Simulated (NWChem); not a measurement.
```csv
,SMILES,formula,geometry optimised at
A,[GeH3][SeH],GeH4Se,PBE0/def2-SVP
B,[PbH][I],"PbHI, singlet",PBE0/def2-SVP
C,[F][Pb][I],"PbIF, singlet",PBE0/def2-SVP
D,[I][Pb][I],"PbI2, singlet",PBE0/def2-SVP
```

Problem. Rank by vertical ionisation energy (ΔSCF), lowest first, as NWChem gives it at PBE/def2-SVP; def2 core potentials past Kr.

Solution. B (8.51 eV), D (8.72 eV), A (9.04 eV), C (9.34 eV)
